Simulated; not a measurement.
Reactions of `C[BH][SbH2]`.

Gas-phase electronic energies from the program, PBE0-D4/def2-TZVP geometries. CBS: MP2 limit from def2 TZ/QZ plus the TZ coupled-cluster correction, frozen cores. This one scheme is used for every species. Functionals use def2-TZVPP. B3LYP here is the variant with VWN-RPA as its local correlation; programs differ in this. def2 core potentials past Kr. For Sb, Te outer-core shells are correlated without core-valence functions, which leaves a few kJ/mol of doubt a bond. One conformer a species, not always the lowest.

| reaction | PBE-D4 (eV) | ωB97M-V (eV) | B3LYP-D4 (eV) | MP2/CBS(def2) (eV) | CCSD(T)/CBS(def2) (eV) |
| --- | --- | --- | --- | --- | --- |
| `C[BH][SbH2]` + NH₃ → `[NH2][SbH2]` + `BC` | 0.47 | 0.38 | 0.36 | 0.45 | 0.44 |
| `C[BH][SbH2]` + CH₄ → `CBC` + stibine | 0.11 | 0.04 | 0.07 | 0.21 | 0.15 |
| `C[BH][SbH2]` + `NC[SiH3]` → `CBNC[SiH3]` + stibine | -1.46 | -1.50 | -1.52 | -1.37 | -1.41 |
| `C[BH][SbH2]` + `C=NCO` → `C=NC[O][SbH2]` + `BC` | 0.18 | 0.12 | 0.04 | 0.13 | 0.13 |
| `C[BH][SbH2]` + H₂Te → `[SbH2][TeH]` + `BC` | -0.66 | -0.68 | -0.74 | -0.77 | -0.69 |
| `C[BH][SbH2]` + H₂Te → `CB[TeH]` + stibine | -0.73 | -0.67 | -0.70 | -0.71 | -0.69 |
| `C[BH][SbH2]` + CH₃NH₂ → `CBNC` + stibine | -1.47 | -1.52 | -1.53 | -1.38 | -1.42 |

Largest T1 diagnostic: 0.014, for `C=NC[O][SbH2]`.

Wall-clock times of runs on species here (3 to 15 atoms): PBE0-D4/def2-TZVPP single point (16 runs), 0.25 to 3.4 s each on 2 to 4 threads; PBE0-D4/def2-TZVP vibrational analysis (14 runs), 1.5 s to 3.1 min each on 2 threads. They ran on various AMD EPYC, Arm Neoverse and Intel Xeon processors (where recorded). Some hosts were shared with other jobs. The program was a development build.
